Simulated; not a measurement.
The numbers below are computed, except where a source is named.
Correlation energies from several functionals, in hartree. Species: Fm90+ [Ne]; Lr+ [Rn] 5f14 7s2. Code: a radial shooting solver on a logarithmic mesh with Libxc functionals. Model: non-relativistic Kohn-Sham, LDA (Slater exchange, Perdew-Wang correlation), spin-polarised, spherical densities, point nucleus. Every spin shell is full or empty, so the densities are truly spherical. Functionals are evaluated on that one density, not self-consistently.

PW92: Fm90+ -1.5205; Lr+ -11.049
PZ: Fm90+ -1.5288; Lr+ -11.064
Wigner: Fm90+ -0.56100; Lr+ -5.5409
Chachiyo: Fm90+ -1.5167; Lr+ -10.939
PBE: Fm90+ -0.45199; Lr+ -6.6548
LYP: Fm90+ -0.50423; Lr+ -5.6821
PW91: Fm90+ -0.59099; Lr+ -7.1171
AM05: Fm90+ -1.3789; Lr+ -10.468
OP (B88): Fm90+ -0.52685; Lr+ -5.5968
TPSS: Fm90+ -0.45620; Lr+ -6.6521
revTPSS: Fm90+ -0.46113; Lr+ -6.7004
r2SCAN: Fm90+ -0.45053; Lr+ -6.7368
B95: Fm90+ -0.82836; Lr+ -8.3370
Tao-Mo: Fm90+ -0.41768; Lr+ -6.5369

Cost: of two timed runs behind this, the shorter took 0.13 s of wall time and the longer 0.52 s, on one thread (processor not recorded).
